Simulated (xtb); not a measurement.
xtb input:

```bash
xtb mol.xyz --gfn 1 --sp --chrg 1 --uhf 0
```
mol.xyz:
```
4

H     -0.00000000    -0.00000000    -1.88531576
B     -0.00000000    -0.00000000    -0.71513832
O      0.00000000     0.00000000     0.49908626
H      0.00000000     0.00000000     1.46831730
```

Task: Predict the final energy.

Result: -6.68591 Eh (GFN1-xTB).
